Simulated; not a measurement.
Reaction (isomerisation): `NC#CC[SiH3]` → `C/C=C1\N[SiH2]1`

Isolated molecules relaxed with PBE0-D4/def2-TZVP; ΔE leaves out vibrations. CCSD(T)/CBS is the MP2 limit (def2-TZVPP, def2-QZVPP) plus CCSD(T) − MP2 in def2-TZVPP, frozen cores. Functionals use def2-TZVPP. B3LYP here is the variant with VWN-RPA as its local correlation; programs differ in this. One conformer a species, not always the lowest.

Problem. Is it downhill or uphill in electronic energy at CCSD(T)/CBS, and by how much? (Best estimate.)

Solution. Computed: Downhill: ΔE = -9.0 kcal/mol.

Problem. What do these levels give: revPBE-D4, r2SCAN-D4, B3LYP-D4, r2SCANh-D4, ωB97X-V, B2PLYP, PBE0, MP2/def2-SVP, HF/def2-TZVPP, MP2/def2-TZVPP, CCSD/def2-TZVPP, SCS-MP2/def2-QZVPP? (Best estimate.)

Solution. Computed: revPBE-D4 -12.2, r2SCAN-D4 -11.8, B3LYP-D4 -8.3, r2SCANh-D4 -11.4, ωB97X-V -9.7, B2PLYP -7.4, PBE0 -10.6, MP2/def2-SVP -5.2, HF/def2-TZVPP -1.2, MP2/def2-TZVPP -8.2, CCSD/def2-TZVPP -7.2, SCS-MP2/def2-QZVPP -7.5 kcal/mol.

Largest T1 diagnostic among the species: 0.013.

At CCSD(T), def2-SVP lies +3.0 kcal/mol from the extrapolated value and def2-TZVPP +0.6 kcal/mol. The D4 term adds −0.9 kcal/mol with B3LYP and −0.4 kcal/mol with PBE0; it sums over pairs of atoms, weighted by their polarisabilities, and B3LYP, whose exchange is more repulsive, gets the larger term. From PBE to PBE0 (25 % exact exchange), in def2-TZVPP and without D4, ΔE moves by +0.8 kcal/mol.

Wall times of runs on species here (12 atoms): revPBE-D4/def2-TZVPP single point (2 runs), 1.8 to 1.9 s each; r2SCANh-D4/def2-TZVPP single point (2 runs), 3.7 to 4.1 s each; wB97X-V/def2-TZVPP single point (2 runs), 5.5 to 6.5 s each; PBE0-D4/def2-TZVP vibrational analysis (2 runs), 2.2 min each. They ran on 4 threads of AMD EPYC 7B13 or Arm Neoverse V2. The hosts were shared with other jobs. The program was a development build.
